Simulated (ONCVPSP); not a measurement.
## An odd input for ONCVPSP 4.0.1 (polonium (Po))

Command:

```bash
oncvpspr.x < Po.dat > Po.out
```

Input:

```
# ATOM AND REFERENCE CONFIGURATION
# atsym  z   nc   nv     iexc    psfile
  Po 84.00   10    5        4      upf
#
#   n    l    f
    1    0    2.00
    2    0    2.00
    2    1    6.00
    3    0    2.00
    3    1    6.00
    3    2   10.00
    4    0    2.00
    4    1    6.00
    4    2   10.00
    4    3   14.00
    5    0    2.00
    5    1    6.00
    5    2   10.00
    6    0    2.00
    6    1    2.00
#
# PSEUDOPOTENTIAL AND OPTIMIZATION
# lmax
    2
#
#   l,   rc,      ep,       ncon, nbas, qcut
    0    1.15    0.00    5    9    9.10
    1    1.35    0.00    2    6    9.20
    2    1.80    0.00    4    8   10.20
#
# LOCAL POTENTIAL
# lloc, lpopt,  rc(5),   dvloc0
    4    3    0.95    0.00
#
# VANDERBILT-KLEINMAN-BYLANDER PROJECTORs
# l, nproj, debl
    0    2    1.60
    1    2    2.10
    2    2    1.60
#
# MODEL CORE CHARGE
# icmod, fcfact, rcfact
    3    2.00    1.45
#
# LOG DERIVATIVE ANALYSIS
# epsh1, epsh2, depsh
   -8.00    5.00    0.04
#
# OUTPUT GRID
# rlmax, drl
    6.00    0.01
#
# TEST CONFIGURATIONS
# ncnf
    4
# nvcnf
#   n    l    f
    5
    5    0    2.00
    5    1    6.00
    5    2   10.00
    6    0    2.00
    6    1    4.00
#
    5
    5    0    2.00
    5    1    6.00
    5    2   10.00
    6    0    2.00
    6    1    3.00
#
    5
    5    0    2.00
    5    1    6.00
    5    2   10.00
    6    0    2.00
    6    1    1.00
#
    5
    5    0    1.00
    5    1    6.00
    5    2   10.00
    6    0    2.00
    6    1    4.00
#
```

This is an input that runs to its end, with one change: ncon of l = 1 set to 2.

Q: How does the run end?

A: The program refuses the input: "test_data: must have 3 <= ncon <= 5, l= 1".

```
ONCVPSP  (Optimized Norm-Conservinng Vanderbilt PSeudopotential)
relativistic version 4.0.1

test_data: must have 3 <= ncon <= 5, l=   1
ERROR: test_data found   1 ERROR; stopping
```
